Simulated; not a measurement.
Several starts with the same atoms were relaxed. [GaF2]+, drawn as [F][Ga+][F]. Multiplicity 1 throughout.

Atoms are numbered as in this geometry, which each start damages in one way:

```xyz
3

Ga     0.0336     0.0180     0.0095
F     -0.2077     1.3099    -1.1532
F      0.1741    -1.3279     1.1437
```
Charge +1, spin multiplicity 1.

The numbers are results of PBE/def2-TZVP, restricted, not measurements.

|  | start | first stationary point | final structure | point group | ΔE (kcal/mol) |
|---|---|---|---|---|---|
| A | bond Ga1-F3 stretched by 0.9 A | minimum | same bonds | D∞h | 0.0 |
| B | all coordinates scaled by 0.88 | minimum | same bonds | D∞h | 0.0 |
| C | bond Ga1-F2 stretched by 1.4 A | minimum | same bonds | D∞h | 0.0 |
| D | positions of Ga1 and F2 exchanged | minimum | unit of F2 + Ga held by a long Ga···F bond of 2.69 Å (total charge +1) | Cs | 90.3 |
| E | positions of Ga1 and F3 exchanged | minimum | unit of F2 + Ga held by a long Ga···F bond of 2.69 Å (total charge +1) | Cs | 90.3 |
| F | all coordinates scaled by 1.25 | minimum | same bonds | D∞h | 0.0 |

ΔE is the electronic energy of the final structure above the lowest one found. Bonds are judged by distance (1.2 times the sum of covalent radii, 1.32 for bridging hydrogen, 1.5 where pieces are held stiffly; atoms across a flat four-ring of two O, N, S or halogen bridges, and doubly bridged s-block atoms, are not joined). These are local relaxations, not a global search.
D, E: Which piece holds the charge is not read from the run.
